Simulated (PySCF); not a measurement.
rhodium atom (Rh), quartet (core potentials on Rh).

Input for PySCF:
```python
from pyscf import gto, scf, dft

mol = gto.M(
    atom='''
Rh    0.000000    0.000000    0.000000
''',
    basis='def2-tzvp',
    ecp={'Rh': 'def2-tzvp'},
    charge=0,
    spin=3,
    verbose=4,
)

mf = dft.UKS(mol)
mf.xc = 'camb3lyp'
mf = mf.density_fit(auxbasis='def2-universal-jkfit')
mf.kernel()
mf.analyze()
```

Problem. What does this run give for the total energy, number of basis functions, <S^2>, HOMO energy?

Solution. 
* **total energy**: -110.4461 Eh
* **number of basis functions**: 40
* **<S^2>**: 3.751
* **HOMO energy**: -6.34 eV

These values belong to the state on which the SCF converged, which isn't shown to be the lowest.
